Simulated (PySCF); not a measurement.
Screening by computed properties: pick the candidate that meets the target.

Each SMILES stands for a single optimised conformer of the isolated species, non-relativistic unless stated. Electronic properties by PySCF.

The conformers computed, where there is a choice (atom-mapped SMILES and torsion angles):
- `[CH3:1][S@@:2](=[O:3])[C@:4]12[CH2:5][C@H:6]([CH2:7]1)[C@H:8]2[F:9]`: C1–S2–C4–C5 -55°
- `[N:1]#[C:2][O:3][c:4]1[cH:5][cH:6][cH:7][cH:8][cH:9]1`: C2–O3–C4–C5 -178°

(1) Wanted: smallest rotational constant between 0.93 GHz and 1.6 GHz (PBE0-D3(BJ)/def2-SVP) and electronic spatial extent ⟨r²⟩ about the centre of nuclear charge above 1100 bohr² (wB97X-D/def2-SVPD), at PBE0-D3(BJ)/def2-SVP geometries. Which candidate meets both?
A. `O=[S@]1C=CCC1`
B. `C[S@@](=O)[C@]12C[C@H](C1)[C@H]2F`
C. `Fc1cccnc1Cl`
D. `c1ccccc1OC#N`

(2) Wanted: lowest singlet excitation between 5 eV and 5.3 eV (TDDFT wB97X-D/def2-SVPD) and vertical ionisation energy below 9.55 eV (ΔSCF wB97X-D/def2-SVPD), at PBE0-D3(BJ)/def2-SVP geometries. Which candidate meets both?
A. `c1(F)c(nccc1)Cl`
B. `O=[S@]1C=CCC1`
C. `C1=CC2=NC=CN2C=C1`
D. `c1ccc2oncc2c1`
E. `C(#N)Oc1ccccc1`

(3) Wanted: HOMO–LUMO gap below 9.7 eV (wB97X-D/def2-SVPD) and dipole moment above 4 D (wB97X-D/def2-SVPD), at PBE0-D3(BJ)/def2-SVP geometries. Which candidate meets both?
A. `O=[S@]1C=CCC1`
B. `C[S@@](=O)[C@]12C[C@H](C1)[C@H]2F`
C. `N#COc1ccccc1`
D. `C1=CC2=NC=CN2C=C1`

Results:

(1) B. Computed values:
```
                          species  smallest rotational constant  electronic spatial extent ⟨r²⟩ about the centre of nuclear charge
                     c1ccccc1OC#N                     0.901 GHz                                                         1200 bohr²
C[S@@](=O)[C@]12C[C@H](C1)[C@H]2F                     0.959 GHz                                                         1279 bohr²
                      Fc1cccnc1Cl                     1.044 GHz                                                         1015 bohr²
                    O=[S@]1C=CCC1                     2.083 GHz                                                          622 bohr²
```

(2) D. Computed values:
```
          species  lowest singlet excitation  vertical ionisation energy
C1=CC2=NC=CN2C=C1                    4.44 eV                     8.03 eV
    O=[S@]1C=CCC1                    4.81 eV                     8.78 eV
    c1ccc2oncc2c1                    5.08 eV                     9.23 eV
  c1(F)c(nccc1)Cl                    5.28 eV                     9.61 eV
   C(#N)Oc1ccccc1                    5.40 eV                     9.49 eV
```

(3) A. Computed values:
```csv
species,HOMO–LUMO gap,dipole moment
C1=CC2=NC=CN2C=C1,8.49 eV,3.45 D
O=[S@]1C=CCC1,9.43 eV,4.98 D
N#COc1ccccc1,10.07 eV,4.59 D
C[S@@](=O)[C@]12C[C@H](C1)[C@H]2F,10.63 eV,3.26 D
```

Wall-clock times with 11 to 18 atoms in the input: PBE0-D3(BJ)/def2-SVP geometry optimisation (4 runs), 31 s to 4.3 min each; TDDFT wB97X-D/def2-SVPD (6 runs), 78 s to 3.3 min each. They ran on one thread of Arm Neoverse V1 (where recorded). This isn't a like-for-like benchmark. Some hosts were shared with other jobs.
